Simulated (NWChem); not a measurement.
```csv
,SMILES,formula,geometry optimised at
A,O=CO[Si@@H](F)Cl,CH2ClFO2Si,PBE0/def2-SVP
B,F[Si@H](Cl)C(F)F,CH2ClF3Si,PBE0/def2-SVP
C,Cl[Si](Cl)(Cl)C#C,C2HCl3Si,PBE0/def2-SVP
D,N(/C#N)=C/[SiH3],C2H4N2Si,PBE0/def2-SVP
```

Q: Rank by dipole moment, lowest first, as NWChem gives it at Hartree-Fock/aug-pcseg-1. Flexible species stand in one conformer each, which need not be the lowest.

A: A (1.47 D), C (2.26 D), B (2.59 D), D (5.26 D)
